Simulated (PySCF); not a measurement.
Reaction energies from total energies, and a rule to test on them.

Level of theory: PBE0-D3(BJ)/def2-SVP geometry optimisation, gas phase (PySCF). Electronic energies, one conformer each, without zero-point or thermal terms.

| SMILES | formula | E (Eh) |
| --- | --- | --- |
| BB[AsH2] | AsB2H5 | -2287.85741 |
| BC[AsH2] | CH6AsB | -2301.73081 |
| FCC[SeH] | C2H5FSe | -2579.70683 |
| C/N=C\C[AsH2] | C3H8AsN | -2408.84878 |
| C[C@H]([AsH2])CF | C3H8AsF | -2453.89400 |
| F/C=C/C[AsH2] | C3H6AsF | -2452.66523 |
| FCCC[AsH2] | C3H8AsF | -2453.89344 |
| N#CC[BH2-][AsH3+] | C2H7AsBN | -2395.00795 |
| [AsH2]BC1CC1 | C3H8AsB | -2378.99482 |
| CC(C)([AsH2])CF | C4H10AsF | -2493.13593 |
| C[C@H](F)CC[AsH2] | C4H10AsF | -2493.14047 |
| C[Se][C@H](C)CF | C4H9FSe | ? |
| N#C[C@@H]([SeH])CF | C3H4FNSe | -2671.76803 |
| [AsH2]BC1CCC1 | C4H10AsB | -2418.22867 |
| [BH3-][AsH2+][C@@H](C)CF | C3H11AsBF | -2480.47756 |
| C=C[C@@H](CF)[Se]C | C5H9FSe | -2696.19351 |
| CC[Se]C[C@@H](C)F | C5H11FSe | -2697.43177 |
| CC(C)([AsH2])[C@@H](F)C#N | C5H9AsFN | -2585.19711 |
| F[C@@H]1CCN(B[AsH2])C1 | C4H10AsBFN | -2572.63302 |

Question: The energy of `C[Se][C@H](C)CF` is withheld. Estimate it from `C[C@H]([AsH2])CF` + `CC[Se]C[C@@H](C)F` → `C[C@H](F)CC[AsH2]` + `C[Se][C@H](C)CF`, which has the same number of each kind of bond on both sides, and of each kind of atom by element, number of neighbours and number of hydrogens.

Answer: If the reaction is taken as thermoneutral, E = -2453.89400 + (-2697.43177) − (-2493.14047) = -2658.18530 Eh. The computed energy is -2658.18569 Eh, so the reaction energy and the miss are -0.2 kcal/mol.

Question: Give the energies of these reactions in kcal/mol, and sort them by size:
P. `BB[AsH2]` + `C/N=C\C[AsH2]` → `BC[AsH2]` + `N#CC[BH2-][AsH3+]`
Q. `F/C=C/C[AsH2]` + `CC[Se]C[C@@H](C)F` → `C=C[C@@H](CF)[Se]C` + `FCCC[AsH2]`
R. `[AsH2]BC1CCC1` + `C[C@H]([AsH2])CF` → `C[C@H](F)CC[AsH2]` + `[AsH2]BC1CC1`
S. `FCC[SeH]` + `CC(C)([AsH2])[C@@H](F)C#N` → `N#C[C@@H]([SeH])CF` + `CC(C)([AsH2])CF`
T. `CC(C)([AsH2])CF` + `[AsH2]BC1CC1` → `[AsH2]BC1CCC1` + `FCCC[AsH2]`
U. `N#C[C@@H]([SeH])CF` + `[BH3-][AsH2+][C@@H](C)CF` → `FCC[SeH]` + `F[C@@H]1CCN(B[AsH2])C1`

Answer: 
```json
{"reaction": "S", "ΔE (kcal/mol)": "0.0", "change in the number of bonds of each kind": "none", "atoms by number of neighbours and H": "kept"}
{"reaction": "T", "ΔE (kcal/mol)": "+5.4", "change in the number of bonds of each kind": "none", "atoms by number of neighbours and H": "changed"}
{"reaction": "Q", "ΔE (kcal/mol)": "+6.3", "change in the number of bonds of each kind": "none", "atoms by number of neighbours and H": "changed"}
{"reaction": "R", "ΔE (kcal/mol)": "-7.9", "change in the number of bonds of each kind": "none", "atoms by number of neighbours and H": "kept"}
{"reaction": "P", "ΔE (kcal/mol)": "-20.4", "change in the number of bonds of each kind": "As–H +1; B–B -1; B–H +1; C=N -1; C–B +2; C–H -2; C–N -1; C≡N +1", "atoms by number of neighbours and H": "changed"}
{"reaction": "U", "ΔE (kcal/mol)": "-59.1", "change in the number of bonds of each kind": "B–H -2; B–N +1; C–As -1; C–H +2; C–N +2; C≡N -1", "atoms by number of neighbours and H": "changed"}
```

Question: The closer the two sides match in bonds and atoms, the smaller the reaction energy is said to be. Does that hold in this set, the first reaction included?

Answer: 3 reactions keep both: 0.0 to 7.9 kcal/mol, mean 2.7; 2 reactions keep the kinds of bond alone: 5.4 to 6.3 kcal/mol, mean 5.8; 2 reactions keep neither: 20.4 to 59.1 kcal/mol, mean 39.8 (sizes). The means follow the rule, and single reactions of different groups overlap. A kind of bond is a pair of elements with a drawn order.

Conformers: `[BH2:1][BH:2][AsH2:3]` with B1–B2–As3–H 34° and 132°; `[BH2:1][CH2:2][AsH2:3]` with H–B1–C2–As3 88° and -89°, B1–C2–As3–H -48° and 45°; `[F:1][CH2:2][CH2:3][SeH:4]` with F1–C2–C3–Se4 -177°, C2–C3–Se4–H -69°; `[CH3:1]/[N:2]=[CH:3]\[CH2:4][AsH2:5]` with N2–C3–C4–As5 94°, C3–C4–As5–H 44° and -48°; `[CH3:1][C@H:2]([AsH2:3])[CH2:4][F:5]` with C1–C2–As3–H 54° and -39°, C1–C2–C4–F5 65°; `[F:1]/[CH:2]=[CH:3]/[CH2:4][AsH2:5]` with C2–C3–C4–As5 112°, C3–C4–As5–H -47° and 45°; `[F:1][CH2:2][CH2:3][CH2:4][AsH2:5]` with F1–C2–C3–C4 -65°, C2–C3–C4–As5 66°, C3–C4–As5–H -89° and 178°; `[N:1]#[C:2][CH2:3][BH2-:4][AsH3+:5]` with C2–C3–B4–As5 45°; `[AsH2:1][BH:2][CH:3]1[CH2:4][CH2:5]1` with H–As1–B2–C3 -138° and -41°, As1–B2–C3–C4 -144°; `[CH3:1][C:2]([CH3:3])([AsH2:4])[CH2:5][F:6]` with C1–C2–As4–H 44° and -48°, C1–C2–C5–F6 61°; `[CH3:1][C@H:2]([F:3])[CH2:4][CH2:5][AsH2:6]` with C1–C2–C4–C5 174°, C2–C4–C5–As6 64°, C4–C5–As6–H -86° and -178°; `[CH3:1][Se:2][C@H:3]([CH3:4])[CH2:5][F:6]` with C1–Se2–C3–C4 -76°, Se2–C3–C5–F6 -177°; `[N:1]#[C:2][C@@H:3]([SeH:4])[CH2:5][F:6]` with C2–C3–Se4–H 55°, C2–C3–C5–F6 59°; `[AsH2:1][BH:2][CH:3]1[CH2:4][CH2:5][CH2:6]1` with H–As1–B2–C3 -139° and -41°, As1–B2–C3–C4 -19°, B2–C3–C4–C5 -117°, C3–C4–C5–C6 -8°, C4–C5–C6–C3 8°, B2–C3–C6–C5 119°; `[BH3-:1][AsH2+:2][C@@H:3]([CH3:4])[CH2:5][F:6]` with B1–As2–C3–C4 -177°, As2–C3–C5–F6 -63°; `[CH2:1]=[CH:2][C@@H:3]([CH2:4][F:5])[Se:6][CH3:7]` with C1–C2–C3–C4 133°, C2–C3–C4–F5 -60°, C2–C3–Se6–C7 67°; `[CH3:1][CH2:2][Se:3][CH2:4][C@@H:5]([CH3:6])[F:7]` with C1–C2–Se3–C4 -176°, C2–Se3–C4–C5 81°, Se3–C4–C5–C6 69°; `[CH3:1][C:2]([CH3:3])([AsH2:4])[C@@H:5]([F:6])[C:7]#[N:8]` with C1–C2–As4–H -76° and -169°, C1–C2–C5–F6 59°; `[F:1][C@@H:2]1[CH2:3][CH2:4][N:5]([BH:6][AsH2:7])[CH2:8]1` with C4–N5–B6–As7 -175°, N5–B6–As7–H -44° and -138°, F1–C2–C3–C4 -79°, C2–C3–C4–N5 -39°, C3–C4–N5–B6 -153°, C4–N5–C8–C2 -2°.

Errors of the small basis tend to cancel where the kinds of bond are kept; the other energies can be off by tens of kJ/mol.

Run times: 19 timed runs behind this (PBE0-D3(BJ)/def2-SVP geometry optimisation; inputs of 8 to 18 atoms) took 10 s to 5.1 min of wall time each (median 60 s), on one thread of various Arm Neoverse processors (where recorded). Some hosts were shared with other jobs.
